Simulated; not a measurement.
Question: Valence configurations of the plutonium ion Pu3+ (all share [Rn]). Method: Dirac Kohn-Sham, PBE, spin-unpolarised, spherical densities, finite nucleus; open shells fill j = l - 1/2 first; Fermi nuclear charge, rms radius 5.8948 fm; computed with a radial shooting solver on a logarithmic mesh with Libxc functionals. Order these by energy: 5f1.5 6d1 7s2 7p0.5; 5f4 7p1; 5f4 6d1; 5f4.5 7p0.5; 5f4.5 6d0.5; 5f3.5 6d1 7p0.5; 5f5; 5f0.5 6d1 7s2 7p1.5; 5f4 7s1; 5f2 6d1 7p2.

Answer: From the lowest, in eV above it: 5f5 0.000; 5f4.5 6d0.5 2.924; 5f4.5 7p0.5 5.858; 5f4 6d1 6.436; 5f4 7s1 7.901; 5f4 7p1 12.900; 5f3.5 6d1 7p0.5 13.918; 5f2 6d1 7p2 44.160; 5f1.5 6d1 7s2 7p0.5 45.457; 5f0.5 6d1 7s2 7p1.5 74.734. NIST lists [Rn] 5f5 as the ground configuration; this level of theory agrees among the configurations tried. The energies are those of spherical spin-averaged densities, not of single terms.

Time and hardware: 10 timed runs behind this needed 0.22 to 0.25 s of wall time each (median 0.24 s), on one thread (processor not recorded).
